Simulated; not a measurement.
Reactions of C5H10 (`C=CCCC`).

Program: an electronic-structure code. Geometries: PBE0-D4/def2-TZVP. ΔE: electronic, gas phase. CBS: MP2 limit from def2 TZ/QZ plus the TZ coupled-cluster correction, frozen cores. This one scheme is used for every species. Functionals use def2-TZVPP. Elements past krypton have def2 core potentials. For Hf, Se outer-core shells are correlated without core-valence functions, which leaves a few kJ/mol of doubt a bond. Scalar relativity is left out up to krypton. Each species was taken in one conformer, which may not be the lowest.

```tsv
reaction	CCSD(T)/CBS(def2) (kJ/mol)
`C=CCCC` + acetaldehyde → `CCCCC=O` + ethylene	12
`C=CCCC` + `N[SiH3]` → `C=CN[SiH3]` + propane	?
`C=CCCC` + H–F → `CCCF` + ethylene	53
`C=CCCC` + `NB(F)[SiH2]Cl` → `CNB(F)[SiH2]Cl` + `C=CCC`	30
`C=CCCC` + `S[SiH2]Cl` → `CCS[SiH2]Cl` + propene	5
`C=CCCC` + `BB(C)F` → `C=CBB(C)F` + propane	?
`C=CCCC` + `C[N](C)[Hf]([OH])([Cl])[N](C)C` → `C[O][Hf]([Cl])([N](C)C)[N](C)C` + `C=CCC`	?
`C=CCCC` + `N[SiH3]` → `C=CCN[SiH3]` + ethane	35
`C=CCCC` + `N=C[SeH]` → `CC[Se]C=N` + propene	-11
`C=CCCC` + ethane → `C=CCCCC` + CH₄	-8
```

Fill in the missing values. (Best estimate.)

The program gave: `C=CCCC` + `N[SiH3]` → `C=CN[SiH3]` + propane: +10.5 kJ/mol; `C=CCCC` + `BB(C)F` → `C=CBB(C)F` + propane: -54.4 kJ/mol; `C=CCCC` + `C[N](C)[Hf]([OH])([Cl])[N](C)C` → `C[O][Hf]([Cl])([N](C)C)[N](C)C` + `C=CCC`: +49.9 kJ/mol.

Largest T1 diagnostic: 0.014, for `CC=O`.

Wall-clock times of runs on species here: PBE0-D4/def2-TZVP vibrational analysis (15 runs), 1.2 s to 4.2 min each. They ran on 2 to 4 threads of various AMD EPYC, Arm Neoverse and Intel Xeon processors (where recorded), plus one NVIDIA H100 GPU for one of the runs. Some shared hosts and GPUs; development build.
